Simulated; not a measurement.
Bh II, 106 electrons, occupied as [Rn] 5f12 6d5 7s2 7p1 (not the ground configuration).

Calculated with a radial shooting solver on a logarithmic mesh with Libxc functionals: scalar-relativistic Kohn-Sham, PBE, spin-polarised, spherical densities, point nucleus; open shells are filled with parallel spins first (spin-orbit coupling, left out, can overturn this in heavy ions).

Energy parts (eV):
| part | energy |
|---|---|
| total | -1131067.69 |
| kinetic | 1460007.92 |
| electron-nucleus | -2979580.78 |
| Hartree | 405515.59 |
| exchange-correlation | -17010.41 |

Orbitals (lengths in bohr, moments of r in powers of bohr):
orbital  occ.  eigenvalue (eV)   <1/r>      <r>
1s up       1        -170823.2   169.8  0.01062
1s down     1        -170823.2   169.8  0.01062
2s up       1        -34034.71   39.96  0.04463
2s down     1        -34034.53   39.96  0.04463
2p up       3        -26234.94   29.46  0.04412
2p down     3        -26234.76   29.46  0.04412
3s up       1        -9016.552   14.35   0.1161
3s down     1        -9016.042   14.35   0.1161
3p up       3        -6924.227   11.50   0.1247
3p down     3        -6923.665   11.50   0.1247
3d up       5        -5557.615   10.43   0.1146
3d down     5        -5557.096   10.43   0.1146
4s up       1        -2523.728   6.274   0.2482
4s down     1        -2523.297   6.273   0.2482
4p up       3        -1846.732   5.192   0.2757
4p down     3        -1846.374   5.191   0.2757
4d up       5        -1326.027   4.662   0.2847
4d down     5        -1325.612   4.662   0.2846
4f up       7        -824.3435   4.314   0.2719
4f down     7        -823.7695   4.314   0.2719
5s up       1        -641.3876   2.945   0.4947
5s down     1        -639.8190   2.947   0.4945
5p up       3        -419.5601   2.439   0.5682
5p down     3        -417.7463   2.440   0.5680
5d up       5        -233.8003   2.076   0.6450
5d down     5        -231.8747   2.078   0.6445
6s up       1        -121.2728   1.315    1.030
6s down     1        -118.7291   1.322    1.026
6p up       3         -63.7714   1.019    1.283
5f up       7         -62.2783   1.618   0.8038
6p down     3         -60.5119   1.026    1.276
5f down     5         -60.0823   1.624   0.8001
6d up       5         -19.5421  0.6998    1.829
7s up       1         -18.9802  0.5137    2.476
7s down     1         -16.1257  0.4941    2.564
6d down     0         -15.9877  0.6911    1.865
7p up       1          -9.0795  0.3585    3.484
7p down     0          -7.3465  0.3338    3.707

The highest occupied level is 7p up at -9.080 eV. The configuration is held as typed, so some empty levels lie below it. Spin moment in Bohr magnetons: 8. Summed over all electrons, <r^2> = 79.99 bohr^2, which gives a Langevin (diamagnetic) susceptibility term of -63.3 x 10^-6 cm^3/mol. The density falls to 0.001 e/bohr^3 at r = 4.59 bohr.

Cost: the calculation behind this needed 0.52 s of wall time on one thread (processor not recorded).
